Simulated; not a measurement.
Values are calculated unless marked as measured or tabulated.
Fractional charge and spin in the 6s shell of astatine: the spin-up occupation runs from 0 to 1 and the spin-down occupation from 0 to 1; the fullest corner is At2+, [Xe] 4f14 5d10 6p(up 1.5, down 1.5) 6s(up 1, down 1). Level of theory: scalar-relativistic Kohn-Sham, BLYP, spin-polarised, spherical densities, finite nucleus; Fermi nuclear charge, rms radius of each element as measured or else 0.836 A^(1/3) + 0.57 fm (a radial shooting solver on a logarithmic mesh with Libxc functionals). Energy (eV) above the fullest corner. The planes named below are the two flat planes that join the four corners, with an edge along up + down = one added electron.

\begin{tabular}{lrrr}
down \ up & 0 & 0.5 & 1 \\ \hline
0 & 96.545 & 68.052 & 42.378 \\
0.5 & 68.052 & 42.578 & 19.852 \\
1 & 42.378 & 19.852 & 0.000 \\
\end{tabular}

Corners above the fullest one (they belong to At3+ and the next ion): (up 1, down 0) 42.378 eV, (up 0, down 1) 42.378 eV, (up 0, down 0) 96.545 eV. With half an added electron in each spin the energy lies 0.200 eV from the planes, and with half an added electron in spin up alone -1.409 eV. The planes are only a guide here: the flat-plane condition holds for ground states with one frontier orbital, while this shell lies below other occupied shells, so the corners above the fullest one are inner-hole states and not the ground states of those ions.

Timing: 6 timed runs behind this took 0.26 to 0.27 s of wall time each (median 0.26 s), on one thread (processor not recorded).
